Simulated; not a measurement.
Spin moment (Bohr magnetons)/spin density at the nucleus (e/bohr^3) across the periodic table, ions of charge +2 in their NIST ground configurations, period by period with the f blocks last; some elements are not shown. Method: scalar-relativistic Kohn-Sham, PBEsol, spin-polarised, spherical densities, finite nucleus; open shells are filled with parallel spins first (spin-orbit coupling, left out, can overturn this in heavy ions); Fermi nuclear charge, rms radius of each element as measured or else 0.836 A^(1/3) + 0.57 fm; computed with a radial shooting solver on a logarithmic mesh with Libxc functionals.

B 1/2.48  N 1/-0.0408  O 2/-0.101  F 3/-0.186  Ne 2/-0.159
Al 1/4.50  P 1/-0.155  S 2/-0.244  Cl 3/-0.308  Ar 2/-0.130
K 1/-0.0464  Sc 1/-0.268  Ti 2/-0.531  V 3/-0.810  Cr 4/-1.12  Mn 5/-1.46  Fe 4/-1.19  Co 3/-0.921  Ni 2/-0.643  Cu 1/-0.339  Ga 1/17.6  As 1/-0.619  Se 2/-1.06  Br 3/-1.42  Kr 2/-0.753
Rb 1/-0.313  Zr 2/-1.63  Nb 3/-2.43  Mo 4/-3.24  Tc 5/-4.08  Ru 4/-3.16  Rh 3/-2.33  Pd 2/-1.55  Ag 1/-0.776  In 1/39.6  Sb 1/-1.43  Te 2/-2.55  I 3/-3.50  Xe 2/-2.01
Cs 1/-0.882  Lu 1/75.7  Hf 2/-8.41  Ta 3/-13.1  W 4/-18.3  Re 5/-23.9  Os 4/-19.4  Ir 3/-15.0  Pt 2/-10.3  Au 1/-5.36  Tl 1/255  Bi 1/-9.46  Po 2/-17.7  At 3/-25.6  Rn 2/-15.9
Fr 1/-7.54  Lr 1/596  Db 3/796  Sg 4/912  Bh 5/1040  Hs 6/1190
La 1/-1.84  Ce 2/-0.0823  Pr 3/0.0223  Nd 4/0.174  Pm 5/0.359  Sm 6/0.567  Eu 7/0.796  Gd 8/-1.22  Tb 5/0.789  Dy 4/0.690  Ho 3/0.560  Er 2/0.398  Tm 1/0.211
Ac 1/172  Th 2/-13.4  Pa 3/-16.8  U 4/-13.3  Np 5/-16.2  Pu 6/-18.7  Am 7/-21.5  Cm 6/-18.4  Bk 5/-15.4  Cf 4/-12.5  Es 3/-9.64  Fm 2/-6.63  Md 1/-3.46

Time and hardware: 86 timed runs behind this took 0.05 to 0.36 s of wall time each (median 0.22 s), on one thread (processor not recorded).
